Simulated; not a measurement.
Relaxations of different proposals for one formula. H6O2Si2, drawn as O[SiH](O)[SiH3]. Multiplicity 1 throughout.

Each start was first relaxed at a cheaper level, as named. Atoms are numbered as in the pre-relaxed start A:

```xyz
10

O     -0.4480    -0.2918    -1.9119
Si     0.1260     0.6223    -0.6649
O      1.7436     0.7942    -0.8695
Si    -0.4114    -0.4123     1.3833
H     -1.2730    -0.7624    -1.7887
H     -0.3963     2.0104    -0.7241
H      2.2690    -0.0049    -0.9368
H      0.3606    -1.6769     1.5475
H     -1.8619    -0.7575     1.4293
H     -0.1085     0.4789     2.5357
```
Charge 0, spin multiplicity 1.

Method: frozen-core MP2/def2-TZVP, restricted as run.

```tsv
	start	first stationary point	final structure	point group; torsions H5-O1-Si2-Si4, Si4-Si2-O3-H7, O1-Si2-Si4-H8 (°)	ΔE (kcal/mol)
A	torsions set: H5-O1-Si2-Si4 = 60 deg, Si4-Si2-O3-H7 = 0 deg, O1-Si2-Si4-H8 = 60 deg; pre-relaxed with PBE0/def2-TZVP	minimum	same bonds	C1; 35, 65, 68	1.7
B	force-field geometry of the drawing; pre-relaxed with PBE0/def2-TZVP	minimum	same bonds	Cs; 162, -162, 61	1.1
C	torsions set: H5-O1-Si2-Si4 = 0 deg, Si4-Si2-O3-H7 = -120 deg, O1-Si2-Si4-H8 = -60 deg; pre-relaxed with PBE0/def2-TZVP	minimum	same bonds	C1; -52, -173, -62	0.0
```

ΔE is the electronic energy of the final structure above the lowest one found. Bonds are judged by distance (1.2 times the sum of covalent radii, 1.32 for bridging hydrogen, 1.5 where pieces are held stiffly; atoms across a flat four-ring of two O, N, S or halogen bridges, and doubly bridged s-block atoms, are not joined). These are local relaxations, not a global search.
